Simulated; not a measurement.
The gradient vanishes at this geometry of PbH4.

```xyz
5

Pb     0.0000    -0.2361     1.1849
H      1.0417     0.6622    -0.3415
H      0.0000     0.7806    -0.5802
H     -1.0417     0.6622    -0.3415
H      0.0000    -1.7325     0.0783
```
Charge 0, spin multiplicity 1.

**Question.** Is this stationary point a minimum or a saddle point for PBE/def2-TZVP with def2 ECPs, restricted? Give the evidence from the Hessian.

**Answer.** First-order saddle, 1361i cm⁻¹. Modes (cm⁻¹): 1361i, 524, 707, 936, 1171, 1304, 1562, 1614, 1721. The lowest imaginary mode moves mainly H3, H2, H4. Stepping along it and relaxing lowers the energy by 0.59 eV: it ends as a unit of H2Pb + H2 held by a long Pb1···H3 bond of 2.50 Å; an H2 unit (H2–H3 0.77 Å) sits side-on at Pb1, and the point group is then Cs (minimum). Spin–orbit coupling is left out, which matters for heavy atoms.
